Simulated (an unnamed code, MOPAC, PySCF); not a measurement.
Tautomers of Oc1ccncc1. All species are isolated molecules in the gas phase. One relaxed conformer stands for each flexible species; it need not be the lowest. Strings in code marks are SMILES.

Quantity: electronic energy of isomers of C5H5NO relative to `Oc1ccncc1` (H–O–C–C torsion 0°), in kcal/mol. The restricted reference of `Oc1ccncc1` and `O=C1C=CN=CC1` is unstable towards unrestricted orbitals. Semi-empirical values (MOPAC) are differences of heats of formation.

Level 1: frozen-core CCSD(T)/cc-pVTZ // B3LYP-D3(BJ)/def2-SVP (unnamed code)
Level 2: PBE-D3(BJ)/def2-TZVP // B3LYP-D3(BJ)/def2-SVP (PySCF)
Level 3: frozen-core MP2/6-31G* // B3LYP-D3(BJ)/def2-SVP (PySCF)
Level 4: PM7 // B3LYP-D3(BJ)/def2-SVP (MOPAC)

```csv
species,level 2,level 3,level 4
`O=C1C=CN=CC1`,20.0,18.8,10.5
`O=c1cc[nH]cc1`,0.43,3.71,3.96
```

Question: What does level 1 give for each?

Answer: 
- `O=C1C=CN=CC1`: 19.7
- `O=c1cc[nH]cc1`: 3.82
